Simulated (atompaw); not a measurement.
# actinium: PAW (atompaw) pseudisation with PBE, scalar-relativistic reference atom.

atompaw 4.2.0.5 input, output lines left out:

```
Ac 89
GGA-PBE scalarrelativistic loggrid 2001 logderivrange -5 5 251
7 7 6 5 0 0
7 0 1
7 1 0
6 2 1
5 3 0
0 0 0
c
c
c
c
c
v
v
c
c
c
c
v
v
c
c
c
v
c
v
3
3.00 2.50 2.25 1.90
n
n
y
0.25
n
y
2.85
n
custom rrkj gramschmidtortho besselshape
bessel
3.00
2.65
3.00
3.00
3.00
3.00
3.00
3.00
```

**Question.** Is a potential produced?

**Answer.** No. atompaw 4.2.0.5 stopped with "atompaw: The overlap operator has at least one negative eigenvalue!": the overlap operator built from these waves and projectors is not positive definite.

Time and hardware: the atompaw run behind this lasted 12 s of wall time on one thread (processor not recorded).
